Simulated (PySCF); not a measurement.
Isomers of C6H8OS, one GFN2-xTB conformer each. Single-point energies are computed at PBE0/pcSseg-1 (PySCF, gas phase, no added dispersion term), electronic only.

Task: Rank them by PBE0/pcSseg-1 energy, lowest first (kJ/mol).
A. `[CH3:1][C:2](=[S:3])[C@H:4]1[CH2:5][CH2:6][C:7]1=[O:8]` with C1–C2–C4–C5 -174°
B. `[CH3:1][S:2][CH2:3][c:4]1[cH:5][cH:6][cH:7][o:8]1` with C1–S2–C3–C4 63°, S2–C3–C4–C5 75°
C. `[CH3:1][O:2][CH2:3][c:4]1[cH:5][cH:6][cH:7][s:8]1` with C1–O2–C3–C4 -65°, O2–C3–C4–C5 -63°

Result: B (0.0), C (13.5), A (30.1).

As drawn, the lowest has an aromatic ring, which the highest lacks; the highest has a four-membered ring, a C=O bond and a C=S bond, which the lowest lacks. GFN2-xTB itself gives, in the same order: 0.0, 32.2, 52.2. Both levels put the same isomer lowest; measured from each level's own lowest isomer, the values differ by up to 22.1 kJ/mol (CC(=S)[C@H]1CCC1=O: 52.2 against 30.1).

Task: Which frontier levels, dipoles and rotational constants go with these structures?

Result: 
```json
{"SMILES": "CSCc1ccco1", "HOMO (eV, PBE0/pcSseg-1)": "-6.17", "LUMO (eV)": "-0.03", "dipole (D)": "1.33", "A, B, C (MHz)": "3795, 1095, 1003"}
{"SMILES": "COCc1cccs1", "HOMO (eV, PBE0/pcSseg-1)": "-6.86", "LUMO (eV)": "-0.56", "dipole (D)": "0.99", "A, B, C (MHz)": "3441, 1211, 1073"}
{"SMILES": "CC(=S)[C@H]1CCC1=O", "HOMO (eV, PBE0/pcSseg-1)": "-6.47", "LUMO (eV)": "-2.12", "dipole (D)": "2.46", "A, B, C (MHz)": "2587, 1440, 1072"}
```

Cost: 3 timed runs behind this (PBE0/pcSseg-1 NMR shielding; inputs of 16 atoms) took 43 to 81 s of wall time each, on one thread of Intel Xeon at 2.5 GHz (where recorded). Some hosts were shared with other jobs.
